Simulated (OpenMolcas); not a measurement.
Rn IV: effect of the active space

```yaml
Program: OpenMolcas 26.06
Method: CASSCF or its RAS form
Basis: ANO-RCC-VTZP
Scalar_Hamiltonian: DKH2, point nucleus
Spin-orbit_coupling: RASSI with atomic mean-field integrals over the reference wave functions, term energies averaged over their components
```

A. 3 electrons in 3 orbitals (6p); 2S+1 = 4 odd, 1 root; 2S+1 = 2 odd, 8 roots; cost roughly 4 core-seconds
B. 5 electrons in 4 orbitals (6s 6p); 2S+1 = 4 odd, 1 root; 2S+1 = 2 odd, 8 roots; 2S+1 = 4 even, 3 roots; 2S+1 = 2 even, 9 roots; cost about 16 core-seconds
C. 5 electrons in 8 orbitals (6s 6p 7s 7p); 2S+1 = 4 odd, 1 root; 2S+1 = 2 odd, 8 roots; 2S+1 = 4 even, 3 roots; 2S+1 = 2 even, 9 roots kept (CI in the orbitals of an earlier block); cost about 40 core-seconds
D. 5 electrons in 9 orbitals (RAS2 6s 6p; RAS3 6d, at most 2 electrons); 2S+1 = 4 odd, 1 root; 2S+1 = 2 odd, 11 roots; 2S+1 = 4 even, 3 roots; 2S+1 = 2 even, 8 roots; cost about 40 core-seconds

Energies in cm⁻¹ above 6s² 6p³ ⁴S°_3/2.

| Level | A | B | C | D |
| --- | --- | --- | --- | --- |
| 6s² 6p³ ⁴S°_3/2 [52 %] | 0.0 | 0.0 | 0.0 | 0.0 |
| 6s² 6p³ ²D°_3/2 [55 %] | 25799 | 26459 | 26167 | 25791 |
| 6s² 6p³ ²D°_5/2 | 34307 | 35187 | 35065 | 34415 |
| 6s² 6p³ ²P°_1/2 | 46306 | 44358 | 43939 | 44915 |
| 6s² 6p³ ²P°_3/2 [60 %] | 70995 | 69806 | 69309 | 69490 |

Among A to D the level of the table that moves most is 6s² 6p³ ²P°_1/2, by 2400 cm-1 (lowest in C, highest in A).

Spin-orbit splittings of 6p shells tend to come out small when the coupling is added on scalar orbitals. With the s shell closed, the reference lacks s² → p² mixing (holds for A). Active for correlation alone: 7p 7s; no level in the range computed is led by a configuration that fills them, so any true level of that kind is missing (holds for C). The run also gave levels led by 6s 6p³ 6d, 6s² 6p² 6d, which use shells meant for correlation; these and all levels above them are left out (holds for D). Only configurations of the active space appear. Levels that lie high or do not pair safely by name in every column are left out.

A share in square brackets marks a mixed level and gives the weight of the term that names it, the lowest over the columns. ° marks odd parity.
